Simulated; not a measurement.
Ionisation ladder of lutetium, from Lu66+ to Lu70+. Each ion is in the ground configuration listed by NIST, and IE = E(next ion) - E(this ion), with E = 0 for the bare nucleus. Method: scalar-relativistic Kohn-Sham, BLYP, spin-polarised, spherical densities, finite nucleus; open shells are filled with parallel spins first (spin-orbit coupling, left out, can overturn this in heavy ions); Fermi nuclear charge, rms radius 5.37 fm; computed with a radial shooting solver on a logarithmic mesh with Libxc functionals.

Lu66+: configuration [He] 2s2 2p1; IE, Delta-SCF (eV) 16261.9; <r> HOMO (bohr) 0.0692; IE, NIST (eV) 17120; kind theory; error (eV) -858.1
Lu67+: configuration [He] 2s2; IE, Delta-SCF (eV) 17649.8; <r> HOMO (bohr) 0.0783; IE, NIST (eV) 17610; kind theory; error (eV) +39.8
Lu68+: configuration [He] 2s1; IE, Delta-SCF (eV) 17967.7; <r> HOMO (bohr) 0.0780; IE, NIST (eV) 17928.1; kind theory; error (eV) +39.6
Lu69+: configuration [He]; IE, Delta-SCF (eV) 72569; <r> HOMO (bohr) 0.0192; IE, NIST (eV) 72322.9; kind theory; error (eV) +246.0
Lu70+: configuration 1s1; IE, Delta-SCF (eV) 73915; <r> HOMO (bohr) 0.0191; IE, NIST (eV) 73804.4; kind theory; error (eV) +110.7

Reference values: NIST Atomic Spectra Database (exp. = measured, semi-emp. = semi-empirical, theory = theoretical value adopted there). The ionisation energy per charge of the ion left behind rises most, in proportion, at Lu69+ ([He]), from 260.40 to 1036.7 eV. Open shells are spherical and high-spin; term and fine-structure splittings are not resolved. Spin-orbit splitting is averaged out at the scalar-relativistic level.

Run times: 5 timed runs behind this took 0.03 to 0.07 s of wall time each (median 0.04 s), on one thread (processor not recorded).
